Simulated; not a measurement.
Species: Rn LXXX. Configuration: [He] 2s2 2p3. Method: scalar-relativistic Kohn-Sham, exchange-only LDA, spin-polarised, spherical densities, point nucleus; open shells are filled with parallel spins first (spin-orbit coupling, left out, can overturn this in heavy ions); computed with a radial shooting solver on a logarithmic mesh with Libxc functionals.

Normalised radial functions P(r) = r R(r), r in bohr:

```
   r/bohr * 1s down, o 2p up, + 2p down (the largest magnitude, 7.19, reaches the edge; | marks zero, & curves that meet)
0.0009274 &                  *
 0.001124 &                    *
 0.001351 &                       *
 0.001637 |&                         *
 0.001967 |&                             *
 0.002365 |&                                *
 0.002865 |&                                    *
 0.003444 | &                                       *
 0.004173 | &                                           *
 0.005016 |  &                                             *
 0.006029 |   &                                               *
 0.007306 |     &                                               *
 0.008781 |      &                                               *
  0.01064 |         &                                           *
  0.01279 |           &                                       *
  0.01537 |              &                                *
  0.01863 |                  &                       *
  0.02239 |                      &            *
  0.02713 |                         & *
  0.03261 |                   *        &
   0.0392 |            *                 &
   0.0475 |       *                      &
  0.05709 |   *                        &
  0.06917 | *                      &
  0.08315 |*                  &
  0.09995 *             &
   0.1211 *       &
   0.1456 *   &
   0.1764 * &
    0.212 *&
```

1s down: eigenvalue -107768 eV, 0 radial nodes, <r> = 0.0150 bohr, 90 % of the charge inside 0.0276 bohr. 2p up: eigenvalue -23654 eV, 0 radial nodes, <r> = 0.0560 bohr, 90 % of the charge inside 0.0910 bohr. 2p down (empty): eigenvalue -23521 eV, 0 radial nodes, <r> = 0.0561 bohr, 90 % of the charge inside 0.0912 bohr.

The run behind this took 0.07 s (wall time) on one thread (processor not recorded).
